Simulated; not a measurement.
All-electron atom: Es24+ in [Xe] 4f14 5d7.

All-electron calculation, scalar-relativistic Kohn-Sham, PBE, spin-unpolarised, spherical densities, point nucleus. Program: a radial shooting solver on a logarithmic mesh with Libxc functionals.

Energy parts (Ry):
part                        energy
total                  -67241.5084
kinetic                 82243.0817
electron-nucleus      -169769.1710
Hartree                 21316.9015
exchange-correlation    -1032.3206

Orbitals (lengths in bohr, moments of r in powers of bohr; r(90%) holds 90 % of the orbital's charge):
orbital  occ.  eigenvalue (Ry)      <r>  r(90%)
1s          2        -10288.19  0.01216  0.0227
2s          2        -2015.432  0.05104  0.0801
2p          6        -1631.879  0.04873  0.0799
3s          2        -553.0572   0.1320   0.194
3p          6        -448.4772   0.1381   0.207
3d         10        -368.7908   0.1261   0.195
4s          2        -178.1160   0.2829   0.404
4p          6        -143.9629   0.3080   0.444
4d         10        -113.5225   0.3176   0.468
4f         14        -82.69161   0.3061   0.469
5s          2        -71.81613   0.5600   0.784
5p          6        -60.20445   0.6212   0.872
5d          7        -48.87432   0.6813   0.967

The highest occupied level is 5d at -664.97 eV. Summed over all electrons, <r^2> = 10.82 bohr^2, which gives a Langevin (diamagnetic) susceptibility term of -8.57 x 10^-6 cm^3/mol. For comparison, the ionisation energy in NIST's Atomic Spectra Database is 672 eV (theoretical). In exact Kohn-Sham theory the highest level is minus the ionisation energy, but local and semilocal functionals leave it too shallow, through self-interaction and a potential that decays too fast; potentials with the right tail come closer.

Beside tabulated values, note that spin-unpolarised runs miss the spin-polarisation part of the exchange energy of open shells, and scalar-relativistic runs lack spin-orbit coupling.

Cost: the run behind this took 0.21 s (wall time) on one thread (processor not recorded).
